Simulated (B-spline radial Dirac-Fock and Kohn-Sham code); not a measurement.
The computed values come from a radial atomic solver: multi-electron Dirac-Fock with separately optimised hole states, Breit and Lamb-shift corrections added in first order. Free neutral atoms.

Problem. Order these X-ray lines by photon energy, lowest first.
A. Tm Kβ3
B. Cm Kβ1
C. Tl Kβ1
D. U Kβ3
E. No Kα2
F. W Kα1

Solution. A (57294.9 eV), F (59314.9 eV), C (82563.6 eV), D (110403.0 eV), E (120943.9 eV), B (123382.7 eV).
